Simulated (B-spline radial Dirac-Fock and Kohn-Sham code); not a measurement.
## X-ray scattering factor of Sc

System: the Sc atom, configuration 1s2 2s2 2p6 3s2 3p6 3d3 (not the ground configuration).

Input of the calculation (task.json; shells as n, l, electrons):

```json
{"items": [{
  "Z": 21,
  "q": 0,
  "cfg": [[1, 0, 2], [2, 0, 2], [2, 1, 6], [3, 0, 2], [3, 1, 6], [3, 2, 3]],
  "A": 45,
  "rrms": 3.5459,
  "do": ["scatter"],
  "s": [0.0, 0.05, 0.1, 0.15, 0.2, 0.25, 0.3, 0.35, 0.4, 0.45, 0.5, 0.6, 0.7, 0.8, 0.9, 1.0, 1.1, 1.2, 1.4, 1.6, 1.8, 2.0, 2.5, 3.0, 3.5, 4.0, 5.0, 6.0],
  "pz": [0, 0.1, 0.2, 0.3, 0.4, 0.5, 0.6, 0.8, 1.0, 1.2, 1.4, 1.6, 1.8, 2.0, 2.5, 3.0, 4.0, 5.0, 7.0, 10.0, 15.0, 20.0, 30.0, 40.0, 60.0, 100.0],
  "hv_scatter": [1000, 2000, 5000, 10000, 30000, 50000, 100000, 1000000]
}]}
```

Command: `python xray_run.py task.json out`

Level of theory: Dirac-Fock orbitals of the configuration average with a finite nucleus; a B-spline atomic structure program. f₀ is the Fourier transform of the spherical electron density, S the Waller-Hartree incoherent function, and s = sin θ/λ. The electron scattering factor follows from the Mott-Bethe formula f_e = 0.023934 Å⁻¹·(Z − f₀)/s².

```csv
s (Å⁻¹),f₀,S,f_e (Å)
0,21.000,0.000,–
0.05,20.227,1.150,7.400
0.1,18.658,2.901,5.606
0.15,16.991,4.348,4.265
0.2,15.358,5.667,3.376
0.25,13.811,6.912,2.753
0.3,12.406,8.063,2.286
0.35,11.183,9.103,1.918
0.4,10.157,10.026,1.622
0.45,9.319,10.834,1.381
0.5,8.645,11.533,1.183
0.6,7.670,12.657,0.886
0.7,6.998,13.520,0.684
0.8,6.464,14.234,0.544
0.9,5.976,14.866,0.444
1,5.498,15.443,0.371
1.1,5.023,15.973,0.316
1.2,4.561,16.456,0.273
1.4,3.713,17.276,0.211
1.6,3.015,17.915,0.168
1.8,2.479,18.402,0.137
2,2.088,18.772,0.113
2.5,1.533,19.388,0.075
3,1.280,19.785,0.052
3.5,1.125,20.082,0.039
4,0.998,20.315,0.030
5,0.769,20.632,0.019
6,0.576,20.807,0.014
```

f₀ starts at the number of electrons, 21, and has fallen to half at s ≈ 0.38 Å⁻¹. The sum of ⟨r²⟩ over the electrons is 47.92 bohr². It fixes the forward electron scattering factor, f_e(0) = (a₀/3)Σ⟨r²⟩ = 8.452 Å.
